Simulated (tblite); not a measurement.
**Question.** Write Cartesian coordinates for InChI=1S/C4H8FSSi2/c1-3-2-4(6-7)8(3)5/h4H,1-2H2,7H3/t4-/m1/s1 as optimised with GFN2-xTB. (Doublet state.)

**Answer.** 
```xyz
16
C4H8FSSi2 angstrom
C     -2.3957   -0.3496   -0.7669
C     -1.3824   -0.2382    0.0712
C     -0.6951    1.0058    0.5747
C      0.3378    0.4153    1.5494
S      2.0401    0.9575    1.2659
Si     2.5608   -0.2251   -0.4454
Si    -0.2421   -1.3826    1.0700
F     -1.0978   -1.9749    2.3398
H     -2.8904    0.5151   -1.1848
H     -2.7849   -1.3092   -1.0621
H     -0.2186    1.5617   -0.2351
H     -1.3930    1.6719    1.0830
H      0.1280    0.6721    2.5873
H      3.8097    0.3893   -0.8734
H      1.5149   -0.0945   -1.4548
H      2.7010   -1.6057    0.0048
```

Orientation and origin are arbitrary. Atoms count from 1 in this order. C1 (carbon bonded to C and 2 H) is planar (angles 122.0°, 121.8° and 116.2°, sum 360.0°, 0.00 Å off the plane of its three neighbours). The 3 C–C bonds span 1.320 Å (C1=C2, drawn double) to 1.538 Å (C3–C4, drawn single), a spread of 0.218 Å. C2 (carbon bonded to 2 C and Si) is planar (angles 138.1°, 129.2° and 92.7°, sum 360.0°, 0.00 Å off the plane of its three neighbours). S5 (sulfur bonded to C and Si) is bent (angle 100.9°).

Bonds between heavy atoms (Å): C1=C2 1.320, C2–C3 1.508, C3–C4 1.538, C4–S5 1.809, S5–Si6 2.144, C4–Si7 1.949, Si7–F8 1.642, C2–Si7 1.899.

Structure optimised with GFN2-xTB, isolated species. This method treats the open shell by occupation alone, without spin polarisation.

Point group: C1 (no symmetry element, even within 0.4 Å). Its GFN2-xTB frequencies are all real (lowest 31 cm⁻¹). Torsions: C3–C4–S5–Si6 -76°.

One conformer stands for the species.

These are computed values.

Wall time of the runs with 16 atoms in the input: GFN2-xTB harmonic vibrations run, 1.3 s; GFN2-xTB geometry optimisation, 2 s. They ran on one thread of Arm Neoverse N1. The times give a sense of scale, and aren't a controlled comparison. The hosts were shared with other jobs, which can slow a run.
